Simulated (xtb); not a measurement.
C₄H₁₂Cl₂In₂, singlet, at a GFN2-xTB geometry (such geometries of metal compounds can be far from the true shape); GFN0-xTB run with xtb 6.7.1.

Here is a job for xtb.
```
$ xtb mol.xyz --gfn 0 --json

# file mol.xyz
20

In     1.89096185    -0.00488141     0.01005390
In    -1.88991289     0.00471169    -0.00913593
Cl     0.00410122     1.69139613    -0.00408697
C      2.47677486    -0.00824460     2.15225982
H      2.94577769    -0.95734626     2.40256904
H      1.57316766     0.12374686     2.74483768
H      3.16930646     0.80615790     2.35207604
C      2.50488766    -0.00435761    -2.12423975
H      3.15169461    -0.85501649    -2.32650427
H      3.03131128     0.91905587    -2.35557973
H      1.60312686    -0.07573299    -2.72994236
Cl    -0.00379857    -1.69197759    -0.00280492
C     -2.49776464     0.01219372     2.12694905
H     -3.20867488    -0.78853406     2.31713529
H     -2.95032858     0.96996773     2.37470186
H     -1.60349268    -0.13934638     2.72897735
C     -2.48952997     0.00220526    -2.14725077
H     -3.01495375    -0.92128757    -2.38064291
H     -1.58452721     0.07296042    -2.74812521
H     -3.13515913     0.85279603    -2.35363062
```

Q: Write the output that xtb gives for this input, abridged.

A: 
```
   ID    Z sym.   atoms
    1   49 In     1, 2
    2   17 Cl     3, 12
    3    6 C      4, 8, 13, 17
    4    1 H      5-7, 9-11, 14-16, 18-20

           -------------------------------------------------
          |                Calculation Setup                |
           -------------------------------------------------

           -------------------------------------------------
          |                 G F N 0 - x T B                 |
           -------------------------------------------------

          ...................................................
          :                      SETUP                      :
          :.................................................:
          :  # basis functions                  80          :
          :  # atomic orbitals                  76          :
          :  # shells                           44          :
          :  # electrons                        48          :
          :  electronic temp.          300.0000000     K    :
          :  accuracy                    1.0000000          :
          :  -> integral cutoff          0.2500000E+02      :
          :  -> integral neglect         0.1000000E-07      :
          ...................................................

         :::::::::::::::::::::::::::::::::::::::::::::::::::::
         ::                     SUMMARY                     ::
         :::::::::::::::::::::::::::::::::::::::::::::::::::::
         :: total energy             -26.303967567177 Eh    ::
         :: gradient norm              0.016420695574 Eh/a0 ::
         :: HOMO-LUMO gap              3.502343535928 eV    ::
         ::.................................................::
         :: H0 energy                -26.436895370019 Eh    ::
         :: repulsion energy           0.247567445887 Eh    ::
         :: electrostat energy        -0.107484032499 Eh    ::
         :: -> Gsolv                   0.000000000000 Eh    ::
         ::    -> Gsasa                0.000000000000 Eh    ::
         ::    -> Gshift               0.000000000000 Eh    ::
         :: dispersion energy         -0.007155610545 Eh    ::
         :: short-range corr.          0.000000000000 Eh    ::
         :: add. restraining           0.000000000000 Eh    ::
         :: total charge              -0.000000000000 e     ::
         :::::::::::::::::::::::::::::::::::::::::::::::::::::

           -------------------------------------------------
          |                Property Printout                |
           -------------------------------------------------

    * Orbital Energies and Occupations

         #    Occupation            Energy/Eh            Energy/eV
      -------------------------------------------------------------
         1        2.0000           -0.9799566             -26.6660
       ...           ...                  ...                  ...
        12        2.0000           -0.5286322             -14.3848
        13        2.0000           -0.5284313             -14.3793
        14        2.0000           -0.5276401             -14.3578
        15        2.0000           -0.5253569             -14.2957
        16        2.0000           -0.5039607             -13.7135
        17        2.0000           -0.4661364             -12.6842
        18        2.0000           -0.4588353             -12.4855
        19        2.0000           -0.4527589             -12.3202
        20        2.0000           -0.4453827             -12.1195
        21        2.0000           -0.4440041             -12.0820
        22        2.0000           -0.4334116             -11.7937
        23        2.0000           -0.4139740             -11.2648
        24        2.0000           -0.4116767             -11.2023 (HOMO)
        25                         -0.2829679              -7.6999 (LUMO)
        26                         -0.2794414              -7.6040
        27                         -0.1523031              -4.1444
        28                         -0.1504414              -4.0937
        29                         -0.1491552              -4.0587
        30                         -0.1444186              -3.9298
        31                         -0.1421353              -3.8677
        32                         -0.1384493              -3.7674
        33                         -0.1246548              -3.3920
        34                         -0.1195777              -3.2539
        35                         -0.1184451              -3.2231
       ...                                ...                  ...
        76                          2.7828219              75.7244
      -------------------------------------------------------------
                  HL-Gap            0.1287088 Eh            3.5023 eV
             Fermi-level            0.0000000 Eh            0.0000 eV

     #   Z          covCN         q      C6AA      α(0)
     1  49 In       3.337     0.400   274.851    31.163
     2  49 In       3.337     0.400   274.848    31.163
     3  17 Cl       1.516    -0.228   104.334    15.615
     4   6 C        3.621    -0.568    38.794     9.073
     5   1 H        0.925     0.159     1.333     1.805
     6   1 H        0.926     0.165     1.297     1.781
     7   1 H        0.925     0.158     1.340     1.810
     8   6 C        3.621    -0.567    38.787     9.072
     9   1 H        0.925     0.158     1.339     1.809
    10   1 H        0.925     0.159     1.334     1.806
    11   1 H        0.926     0.165     1.297     1.781
    12  17 Cl       1.516    -0.228   104.335    15.615
    13   6 C        3.621    -0.568    38.793     9.073
    14   1 H        0.925     0.158     1.341     1.811
    15   1 H        0.925     0.159     1.332     1.805
    16   1 H        0.926     0.165     1.297     1.781
    17   6 C        3.621    -0.568    38.789     9.072
    18   1 H        0.925     0.159     1.334     1.806
    19   1 H        0.926     0.165     1.298     1.781
    20   1 H        0.925     0.158     1.339     1.809

 Mol. C6AA /au·bohr⁶  :       8440.479864
 Mol. C8AA /au·bohr⁸  :     509279.773680
 Mol. α(0) /au        :        151.434354

Wiberg/Mayer (AO) data.
largest (>0.10) Wiberg bond orders for each atom

 ---------------------------------------------------------------------------
     #   Z sym  total        # sym  WBO       # sym  WBO       # sym  WBO
 ---------------------------------------------------------------------------
     1  49 In   2.317 --     4 C    0.708     8 C    0.708    12 Cl   0.388
                             3 Cl   0.388
     2  49 In   2.318 --    17 C    0.709    13 C    0.708     3 Cl   0.389
                            12 Cl   0.388
     3  17 Cl   1.005 --     2 In   0.389     1 In   0.388
     4   6 C    3.872 --     7 H    0.962     5 H    0.961     6 H    0.959
                             1 In   0.708     8 C    0.181
     5   1 H    0.984 --     4 C    0.961
     6   1 H    0.983 --     4 C    0.959
     7   1 H    0.984 --     4 C    0.962
     8   6 C    3.871 --     9 H    0.962    10 H    0.961    11 H    0.959
                             1 In   0.708     4 C    0.181
     9   1 H    0.984 --     8 C    0.962
    10   1 H    0.984 --     8 C    0.961
    11   1 H    0.983 --     8 C    0.959
    12  17 Cl   1.005 --     2 In   0.388     1 In   0.388
    13   6 C    3.871 --    14 H    0.962    15 H    0.961    16 H    0.959
                             2 In   0.708    17 C    0.181
    14   1 H    0.984 --    13 C    0.962
    15   1 H    0.984 --    13 C    0.961
    16   1 H    0.983 --    13 C    0.959
    17   6 C    3.871 --    20 H    0.962    18 H    0.961    19 H    0.959
                             2 In   0.709    13 C    0.181
    18   1 H    0.984 --    17 C    0.961
    19   1 H    0.983 --    17 C    0.959
    20   1 H    0.984 --    17 C    0.962
 ---------------------------------------------------------------------------

Topologies differ in total number of bonds
Writing topology from bond orders to xtbtopo.mol

 dipole moment from electron density (au)
     X       Y       Z
   0.0072   0.0000   0.0023  total (Debye):    0.019

           -------------------------------------------------
          | TOTAL ENERGY              -26.303967567177 Eh   |
          | GRADIENT NORM               0.016420695574 Eh/α |
          | HOMO-LUMO GAP               3.502343535928 eV   |
           -------------------------------------------------

normal termination of xtb
```
